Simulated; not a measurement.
Reactions of CH7BOSSi (`CB[SiH](O)S`).

Isolated molecules relaxed with PBE0-D4/def2-TZVP; ΔE leaves out vibrations. CCSD(T)/CBS is the MP2 limit (def2-TZVPP, def2-QZVPP) plus CCSD(T) − MP2 in def2-TZVPP, frozen cores. This one scheme is used for every species. DFT in def2-TZVPP. def2 core potentials past Kr. For I, K outer-core shells are correlated without core-valence functions, which leaves a few kJ/mol of doubt a bond. Scalar relativity is left out up to krypton. One conformer a species, not always the lowest. Close contacts that the SMILES don't draw, and that count in the energies: S···B 2.13 Å in `CB[SiH](O)S`.

| reaction | PBE-D4 (kJ/mol) | CCSD(T)/CBS(def2) (kJ/mol) |
| --- | --- | --- |
| `CB[SiH](O)S` → `O[SiH2]CBS` | -46 | -72 |
| `CB[SiH](O)S` + `BS` → `BSBC` + `O[SiH2]S` | -70 | -101 |
| `CB[SiH](O)S` + `[K][I]` → `CB[SiH](O)I` + `[SH][K]` | 87 | 72 |
| `CB[SiH](O)S` + H₂O → `CBO` + `O[SiH2]S` | -146 | -172 |
| `CB[SiH](O)S` + HI → `CB[SiH](O)I` + H₂S | -26 | -47 |
| `CB[SiH](O)S` + HCl → `CBCl` + `O[SiH2]S` | -104 | -131 |
| `CB[SiH](O)S` + PH₃ → `O[SiH](P)S` + `BC` | -25 | -49 |

Largest T1 diagnostic: 0.015, for `BS`.

Wall-clock times of runs on species here (2 to 12 atoms): PBE0-D4/def2-TZVPP single point (17 runs), 0.2 to 4.7 s each; MP2/def2-QZVPP single point (8 runs), 9 to 30 s each. They ran on 2 to 4 threads of various AMD EPYC, Arm Neoverse and Intel Xeon processors (where recorded). Some hosts were shared with other jobs. The program was a development build.
